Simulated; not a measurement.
Reactions of C$_{3}$H$_{9}$BS (`CC(C)BS`).

Gas-phase electronic energies from the program, PBE0-D4/def2-TZVP geometries. CBS: MP2 limit from def2 TZ/QZ plus the TZ coupled-cluster correction, frozen cores. This one scheme is used for every species. DFT in def2-TZVPP. Elements past krypton have def2 core potentials. For Ga, Zr outer-core shells are correlated without core-valence functions, which leaves a few kJ/mol of doubt a bond. Scalar relativity is left out up to krypton. Each species was taken in one conformer, which may not be the lowest.

```json
{"reaction": "`CC(C)BS` + `[OH][GaH2]` → `C[O][GaH2]` + `CCBS`", "CCSD(T)/CBS(def2) (kJ/mol)": "60"}
{"reaction": "`CC(C)BS` + `C[SiH3]` → `C[SiH2]BS` + `CCC`", "CCSD(T)/CBS(def2) (kJ/mol)": "8"}
{"reaction": "`CC(C)BS` + `NC([SiH3])S` → `CNC([SiH3])S` + `CCBS`", "CCSD(T)/CBS(def2) (kJ/mol)": "27"}
{"reaction": "`CC(C)BS` + `C[N](C)[Zr]([NH2])([F])[Cl]` → `CC(C)BN` + `C[N](C)[Zr]([F])([SH])[Cl]`", "CCSD(T)/CBS(def2) (kJ/mol)": "?"}
{"reaction": "`CC(C)BS` + `BS` → `BSBS` + `CCC`", "CCSD(T)/CBS(def2) (kJ/mol)": "?"}
{"reaction": "`CC(C)BS` + `OC[SiH2]O` → `COC[SiH2]O` + `CCBS`", "CCSD(T)/CBS(def2) (kJ/mol)": "41"}
{"reaction": "`CC(C)BS` + `O[SiH](F)F` → `CC(C)O[SiH](F)F` + `BS`", "CCSD(T)/CBS(def2) (kJ/mol)": "67"}
{"reaction": "`CC(C)BS` + `[NH2][GaH][CH2]F` → `[CH3][Ga]([NH2])[CH2]F` + `CCBS`", "CCSD(T)/CBS(def2) (kJ/mol)": "-40"}
{"reaction": "`CC(C)BS` + `CCCl` → `CC(Cl)BS` + `CCC`", "CCSD(T)/CBS(def2) (kJ/mol)": "?"}
```

Fill in the missing values. (Best estimate.)

Computed: `CC(C)BS` + `C[N](C)[Zr]([NH2])([F])[Cl]` → `CC(C)BN` + `C[N](C)[Zr]([F])([SH])[Cl]`: -80.8 kJ/mol; `CC(C)BS` + `BS` → `BSBS` + `CCC`: -56.9 kJ/mol; `CC(C)BS` + `CCCl` → `CC(Cl)BS` + `CCC`: -1.6 kJ/mol.

Largest T1 diagnostic: 0.016, for `C[N](C)[Zr]([F])([SH])[Cl]`.

Wall-clock times of runs on species here (5 to 15 atoms): PBE0-D4/def2-TZVPP single point (22 runs), 0.55 to 4.9 s each on 2 to 4 threads, plus one NVIDIA H100 GPU for 3 of the runs; PBE0-D4/def2-TZVP vibrational analysis (15 runs), 8 s to 4.3 min each on 2 to 4 threads, plus one NVIDIA H100 GPU for one of the runs. They ran on various AMD EPYC, Arm Neoverse and Intel Xeon processors (where recorded). Some hosts and some GPUs were shared, so the times are rough. The program was a development build.
